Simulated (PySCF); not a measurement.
**ORD: `InChI=1S/C4H9FOSe/c1-4(3-5)7(2)6/h4H,3H2,1-2H3/t4-,7-/m0/s1`**

Geometry (Å), atoms numbered from 1 in this order:
```xyz
16

C    -1.604   -1.140   -0.336
C    -0.540   -0.062   -0.238
C    -1.023    1.184    0.477
F    -1.927    1.853   -0.312
Se    1.028   -0.847    0.744
C     2.360    0.446    0.084
O     1.372   -2.169   -0.087
H    -1.989   -1.390    0.653
H    -2.430   -0.803   -0.960
H    -1.167   -2.035   -0.776
H    -0.167    0.195   -1.237
H    -0.210    1.890    0.679
H    -1.540    0.936    1.410
H     2.217    1.424    0.529
H     3.334    0.046    0.360
H     2.279    0.482   -1.001
```

The calculation used PySCF 2.14.0, TDDFT LC-wPBE/aug-cc-pVDZ circular dichroism and optical rotation, one conformer, gas phase. Geometry: GFN2-xTB.

The molecule is flexible and this is one conformer; a measurement averages over conformers. The calculation is non-relativistic, which matters for the atoms heavier than Zn.

Stereocentres: C2 S, Se5 S.

**Question.** Give the optical rotatory dispersion at 633, 589.3, 546, 436, 405, 365, 355 nm.

**Answer.** [α] in deg dm⁻¹ (g/mL)⁻¹:
| λ (nm) | origin-invariant length gauge | modified velocity gauge | length gauge (centre of mass) | isotropic polarisability (au) |
| --- | --- | --- | --- | --- |
| 633 | +4.6 | +1.4 | +4.7 | 83.6 |
| 589.3 | +5.3 | +1.4 | +5.4 | 83.9 |
| 546 | +6.1 | +1.4 | +6.3 | 84.3 |
| 436 | +8.2 | -0.8 | +8.4 | 86.0 |
| 405 | +7.8 | -3.5 | +8.2 | 86.8 |
| 365 | +3.8 | -12.4 | +4.3 | 88.3 |
| 355 | +1.3 | -16.6 | +1.9 | 88.7 |

Where the gauges differ in sign the basis doesn't settle the rotation.

**Question.** And for the mirror image at 589.3 nm?

**Answer.** -5.3 deg dm⁻¹ (g/mL)⁻¹ (origin-invariant length gauge): the same size and the opposite sign.

**Question.** What is the molar rotation [Φ] = [α]·M/100 of the geometry above at 589.3 nm?

**Answer.** With M = 171.08 g/mol, +9.1 deg cm² dmol⁻¹ (origin-invariant length gauge).

The first excitation lies at 5.65 eV (219 nm) with R = -50.9 × 10⁻⁴⁰ esu² cm² (velocity form).

Timing: the PySCF run behind this (16 atoms in its input) took 2.4 min (wall time) on one thread of Arm Neoverse V1, with a peak memory of 1.1 GiB. The host was shared with other jobs, which can slow a run.
